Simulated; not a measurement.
sulfur trioxide (O$_{3}$S), singlet, geometry from GFN2-xTB.

Here is a job for the program.
Input:
```yaml
crystal:
  periodic: [false, false, false]
  atoms:
    - {symbol: O, position_ang: [-0.69178694, -1.23678958, -0.04601210]}
    - {symbol: S, position_ang: [-0.00000000, 0.00000000, -0.00000000]}
    - {symbol: O, position_ang: [-0.72514024, 1.21840142, -0.00209182]}
    - {symbol: O, position_ang: [1.41692719, 0.01838817, 0.04810392]}
basis:
  gaussian:
    orbitals: def2-SVP
hamiltonian:
  xc: hf
```

Question: Give the number of basis functions at the level HF/def2-SVP.

Answer: 60

Question: Predict the total energy from HF/def2-SVP.

Answer: -621.6734 Eh
